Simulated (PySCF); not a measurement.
C₂H₂F, doublet, at a GFN2-xTB geometry; PBE0/cc-pVDZ, IEF-PCM(dimethylsulfoxide) (PySCF).

Here is a job for PySCF.
```python
from pyscf import gto, scf, dft, solvent

mol = gto.Mole()
mol.atom = '''
    C     0.01269615    0.41171885   -0.01137087
    C     1.19873388   -0.11100266   -0.02785296
    F    -1.19104254   -0.12604551    0.03401395
    H     1.37985501   -1.18518672   -0.00369633
    H     2.07094770    0.51529918   -0.06708620
'''
mol.basis = 'cc-pvdz'
mol.spin = 1
mol.verbose = 4
mol.build()

mf = dft.UKS(mol)
mf.xc = 'pbe0'
mf = mf.PCM()
mf.with_solvent.method = 'IEF-PCM'
mf.with_solvent.eps = 46.826
mf.kernel()
```

What the program printed (banner, timings and long lists left out):

```
PySCF version 2.14.0

[INPUT] verbose = 4
[INPUT] num. atoms = 5
[INPUT] num. electrons = 23
[INPUT] charge = 0
[INPUT] spin (= nelec alpha-beta = 2S) = 1
[INPUT] symmetry False subgroup None
[INPUT] Mole.unit = angstrom
[INPUT] Symbol           X                Y                Z      unit          X                Y                Z       unit  Magmom
[INPUT]  1 C      0.012696150000   0.411718850000  -0.011370870000 AA    0.023992246336   0.778035866821  -0.021487830098 Bohr   0.0
[INPUT]  2 C      1.198733880000  -0.111002660000  -0.027852960000 AA    2.265278729437  -0.209764626498  -0.052634466158 Bohr   0.0
[INPUT]  3 F     -1.191042540000  -0.126045510000   0.034013950000 AA   -2.250744203306  -0.238191493131   0.064277049915 Bohr   0.0
[INPUT]  4 H      1.379855010000  -1.185186720000  -0.003696330000 AA    2.607548060509  -2.239678307272  -0.006985051366 Bohr   0.0
[INPUT]  5 H      2.070947700000   0.515299180000  -0.067086200000 AA    3.913523971298   0.973774322413  -0.126774544738 Bohr   0.0

nuclear repulsion = 60.6636578371317
number of shells = 21
number of NR pGTOs = 92
number of NR cGTOs = 52
basis = cc-pvdz
ecp = {}

******** <class 'pyscf.solvent._attach_solvent.PCMUKS'> ********
method = PCMUKS
initial guess = minao
damping factor = 0
level_shift factor = 0
DIIS = <class 'pyscf.scf.diis.CDIIS'>
diis_start_cycle = 1
diis_space = 8
diis_damp = 0
SCF conv_tol = 1e-09
SCF conv_tol_grad = None
SCF max_cycles = 50
direct_scf = True
direct_scf_tol = 1e-13
number electrons alpha = 12  beta = 11
XC library pyscf.dft.libxc version 7.1.2
    S. Lehtola, C. Steigemann, M. J. T. Oliveira, and M. A. L. Marques,  SoftwareX 7, 1–5 (2018)
XC functionals = pbe0
    C. Adamo and V. Barone,  J. Chem. Phys. 110, 6158 (1999)
    M. Ernzerhof and G. E. Scuseria,  J. Chem. Phys. 110, 5029 (1999)
radial grids:
    Treutler-Ahlrichs [JCP 102, 346 (1995); DOI:10.1063/1.469408] (M4) radial grids

becke partition: Becke, JCP 88, 2547 (1988); DOI:10.1063/1.454033
pruning grids: <function nwchem_prune>
grids dens level: 3
symmetrized grids: False
atomic radii adjust function: <function treutler_atomic_radii_adjust>
small_rho_cutoff = 0
******** <class 'pyscf.solvent.pcm.PCM'> (In testing) ********

WARN: PCM is an experimental feature. It is still in testing.
Features and APIs may be changed in the future.

lebedev_order = 29 (302 grids per sphere)
eps = 46.826
frozen = False
Set gradient conv threshold to 3.16228e-05
tot grids = 62120
PCM E_diel = -0.000179715604391579
Solvent Energy = -0.000179715604391579
init E= -177.265642438639

PCM E_diel = -0.0023768857518141
Solvent Energy = -0.0023768857518141
cycle= 1 E= -176.916371336957  delta_E= 0.349  |g|= 0.31  |ddm|= 1.59
PCM E_diel = -0.00536786011246922
Solvent Energy = -0.00536786011246922
cycle= 2 E= -176.886596338945  delta_E= 0.0298  |g|= 0.412  |ddm|= 0.469
PCM E_diel = -0.00189298602521182
Solvent Energy = -0.00189298602521182
cycle= 3 E= -176.956976360539  delta_E= -0.0704  |g|= 0.0371  |ddm|= 0.28
PCM E_diel = -0.00220071102158569
Solvent Energy = -0.00220071102158569
cycle= 4 E= -176.957796915674  delta_E= -0.000821  |g|= 0.0109  |ddm|= 0.0428
PCM E_diel = -0.00213160918647138
Solvent Energy = -0.00213160918647138
cycle= 5 E= -176.957936747969  delta_E= -0.00014  |g|= 0.00482  |ddm|= 0.0168
PCM E_diel = -0.00210979195326282
Solvent Energy = -0.00210979195326282
cycle= 6 E= -176.957975582157  delta_E= -3.88e-05  |g|= 0.0031  |ddm|= 0.00946
PCM E_diel = -0.00213017845309646
Solvent Energy = -0.00213017845309646
cycle= 7 E= -176.957992641052  delta_E= -1.71e-05  |g|= 0.00196  |ddm|= 0.0061
PCM E_diel = -0.00211791398167316
Solvent Energy = -0.00211791398167316
cycle= 8 E= -176.958005031605  delta_E= -1.24e-05  |g|= 0.000467  |ddm|= 0.00846
PCM E_diel = -0.0021188515357109
Solvent Energy = -0.0021188515357109
cycle= 9 E= -176.958005996392  delta_E= -9.65e-07  |g|= 9.84e-05  |ddm|= 0.00267
PCM E_diel = -0.00211888112203115
Solvent Energy = -0.00211888112203115
cycle= 10 E= -176.958006019154  delta_E= -2.28e-08  |g|= 3.01e-05  |ddm|= 0.000379
PCM E_diel = -0.00211899761831546
Solvent Energy = -0.00211899761831546
cycle= 11 E= -176.958006020212  delta_E= -1.06e-09  |g|= 7.94e-06  |ddm|= 8.21e-05
PCM E_diel = -0.00211900717354081
Solvent Energy = -0.00211900717354081
cycle= 12 E= -176.95800602023  delta_E= -1.86e-11  |g|= 7.43e-06  |ddm|= 1.36e-05
PCM E_diel = -0.00211895780237111
Solvent Energy = -0.00211895780237111
Extra cycle  E= -176.958006020212  delta_E= 1.85e-11  |g|= 1.02e-05  |ddm|= 1.15e-05
converged SCF energy = -176.958006020212  <S^2> = 0.76256076  2S+1 = 2.0125216
```
